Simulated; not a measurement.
Reactions of CH$_{6}$B$_{2}$ClN (`BC(Cl)BN`).

Gas-phase electronic energies from the program, PBE0-D4/def2-TZVP geometries. CBS: MP2 limit from def2 TZ/QZ plus the TZ coupled-cluster correction, frozen cores. This one scheme is used for every species, atoms too. For atomizations the MP2-based limit and the directly extrapolated one differ by several kJ/mol either way, and by 10 to 25 for some Ge, Se and Sn compounds, so smaller differences from it don't rank the levels. Open shells (•) are unrestricted, without spin–orbit coupling. Spin–orbit coupling would lower the free atoms: a little for B, C, Cl. Each species was taken in one conformer, which may not be the lowest.

Problem. Order these by ΔE at CCSD(T)/CBS, lowest first. (Estimate.)
A. `BC(Cl)BN` + H₂O → `BC(Cl)BO` + NH₃
B. `BC(Cl)BN` + `PS` → `NBPS` + `BCCl`
C. `BC(Cl)BN` + H₂ → `BCBN` + HCl
D. `BC(Cl)BN` → 2 B• + C• + Cl• + 6 H• + N•
E. `BC(Cl)BN` + HCl → `NBCl` + `BCCl`
F. `BC(Cl)BN` + H₂ → `BCCl` + `BN`
G. `BC(Cl)BN` + `[AlH3]` → `B[CH]([AlH2])BN` + HCl
H. `BC(Cl)BN` + CH₄ → `CC(Cl)BN` + BH₃

Solution. G (-1.38 eV), C (-0.95 eV), E (-0.78 eV), A (-0.19 eV), F (-0.06 eV), B (+0.08 eV), H (+0.61 eV), D (+41.31 eV).

Largest T1 diagnostic: 0.014, for B•.

Wall times of runs on species here (2 to 13 atoms): PBE0-D4/def2-TZVP relaxation (17 runs), 0.15 to 85 s each; PBE0-D4/def2-TZVP vibrational analysis (15 runs), 0.15 s to 2.8 min each. They ran on 2 to 4 threads of various AMD EPYC, Arm Neoverse and Intel Xeon processors (where recorded). Some hosts were shared with other jobs. The program was a development build.
